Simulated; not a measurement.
Molecule: BHI, net charge -1, singlet state. SMILES: [BH-]I
Geometry: optimised at B3LYP-D3(BJ)/def2-TZVP.

Computed values are from the program. Correlated levels leave the core frozen; radicals and triplets are spin-unrestricted; no spin-orbit term is included. The frozen core is the preceding noble-gas configuration, with the filled d and f shells of earlier blocks. Past Kr the def2 sets carry scalar-relativistic core potentials. CBS(X,Y): correlation extrapolated as X^-3; Hartree-Fock from the larger set.

In the largest basis the Hartree-Fock reference is not the lowest determinant (it is unstable), so HF and MP2 rows are strained. 

### Question
What is the entropy, 298 K, 1 atm at B3LYP-D3(BJ)/def2-TZVP?

### Answer
62.6 cal/(mol K), RRHO.

### Question
What is the total energy at CCSD(T)/CBS(def2-TZVPPD,def2-QZVPPD)?

### Answer
-322.2216 Eh.

### Question
What is the zero-point energy at B3LYP-D3(BJ)/def2-TZVP, harmonic?

### Answer
4.9 kcal/mol.

### Question
What is the T1 diagnostic at CCSD/def2-QZVPPD?

### Answer
0.015.

### Question
What is the highest harmonic wavenumber at B3LYP-D3(BJ)/def2-TZVP?

### Answer
2273 cm⁻¹.
